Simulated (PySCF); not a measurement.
**Shieldings and the share of exact exchange**

Molecule: SMILES C1=C[SiH](C)C=C1, C5H8Si.

Atom-mapped SMILES (the numbers label the heavy atoms): `[CH3:1][SiH:2]1[CH:3]=[CH:4][CH:5]=[CH:6]1`; H(Xn) means a hydrogen on atom n.

GIAO shieldings (ppm, equivalent atoms averaged) in PySCF on the PBE0-D3(BJ)/def2-SVP geometry, basis pcSseg-1, gas phase, non-relativistic:

| functional | exact exchange (%) | σ(Si2) |
| --- | --- | --- |
| BLYP | 0 | 342.5 |
| BP86 | 0 | 350.7 |
| PBE | 0 | 351.6 |
| B3LYP | 20 | 354.9 |
| PBE0 | 25 | 367.0 |
| BHandHLYP | 50 | 373.9 |
| HF | 100 | 408.2 |

**Question.** Fit each shielding as a line in the percentage of exact exchange.

**Answer.** σ(Si2) = 347.6 + 0.59 x (rms 3.9 ppm). The functionals also differ in their semilocal parts, which the line can't hold; Hartree–Fock has no correlation at all.

**Question.** What does the line predict for mPW1PW91 (25 %), and what does the run give?

**Answer.** σ(Si2): 362.4 predicted, 365.5 computed ppm.

Time and hardware: 8 timed runs behind this (inputs of 14 atoms) needed 8.6 to 20 s of wall time each (median 17 s), on one thread of Arm Neoverse V1. Of these: HF/pcSseg-1 NMR shielding, 8.6 s; BP86/pcSseg-1 NMR shielding, 20 s. This isn't a like-for-like benchmark. The hosts were shared with other jobs, which can slow a run.
